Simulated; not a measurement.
Reaction (silylene loss): `O=[CH][Al]([OH])[SiH3]` → `O=[CH][AlH][OH]` + `[SiH2]`

Program: an electronic-structure code. Geometries: PBE0-D4/def2-TZVP. ΔE: electronic, gas phase. CCSD(T)/CBS adds triple-zeta CCSD(T) − MP2 to the extrapolated MP2 energy (def2 sets, frozen cores). This one scheme is used for every species. Each species was taken in one conformer, which may not be the lowest.

`O=[CH][Al]([OH])[SiH3]`:

Z-matrix (Å, degrees):
```
Si
Al 1 2.442
H 1 1.489 2 111.7
H 1 1.490 2 110.5 3 120.4
H 1 1.490 2 110.5 3 -120.4
C 2 2.025 1 117.3 3 179.5
O 2 1.695 1 120.3 3 -0.6
O 6 1.213 2 114.5 1 0.4
H 6 1.120 2 127.6 1 -179.6
H 7 0.955 2 126.5 1 -179.9
```

`O=[CH][AlH][OH]`:

Cartesian coordinates in Å:
```
O -0.743 0.062 -2.279
C -0.921 0.282 -1.101
Al 0.553 -0.225 0.176
O 0.252 0.097 1.810
H -1.888 0.752 -0.791
H 1.893 -0.880 -0.343
H 0.854 -0.089 2.528
```

`[SiH2]`:

Z-matrix (Å, degrees):
```
Si
H 1 1.525
H 1 1.525 2 91.2
```

| species | CCSD(T)/CBS(def2) energy (Eh) |
| --- | --- |
| `O=[CH][Al]([OH])[SiH3]` | -722.51980 |
| `O=[CH][AlH][OH]` | -432.23688 |
| `[SiH2]` | -290.19011 |

(1) Work out ΔE.

(2) What do rigid-rotor, harmonic-oscillator terms from PBE0-D4/def2-TZVP frequencies (298.15 K, 1 bar) make of the CCSD(T)/CBS value? (Best estimate.)

Largest T1 diagnostic among the species: 0.016.

## Answers

(1) ΔE = (-432.23688) + (-290.19011) − (-722.51980) = 0.09281 Eh = +58.2 kcal/mol.

(2) The calculation gave: ΔZPE = -3.9 kcal/mol, ΔH = +55.0 kcal/mol, ΔS = 134 J/(mol·K), ΔG = +45.4 kcal/mol. Modes under 50 cm⁻¹ make the entropy rough.

The D4 term adds +2.5 kcal/mol with B3LYP and +1.4 kcal/mol with PBE0; it sums over pairs of atoms, weighted by their polarisabilities, and B3LYP, whose exchange is more repulsive, gets the larger term. From BLYP to BHLYP (50 % exact exchange), in def2-TZVPP and without D4, ΔE moves by +4.1 kcal/mol.

B3LYP here is the variant with VWN-RPA as its local correlation; programs differ in this.

Wall times of runs on species here (3 to 10 atoms): PBE0-D4/def2-TZVPP single point (3 runs), 0.25 to 3.1 s each; PBE0-D4/def2-TZVP relaxation (3 runs), 1.3 to 73 s each; CCSD(T)/def2-TZVPP single point (3 runs), 0.35 s to 1.9 min each; PBE0-D4/def2-TZVP vibrational analysis (3 runs), 0.9 s to 2.1 min each. They ran on 2 to 4 threads of Arm Neoverse V1 (where recorded). Some hosts were shared, and the program was a development build.
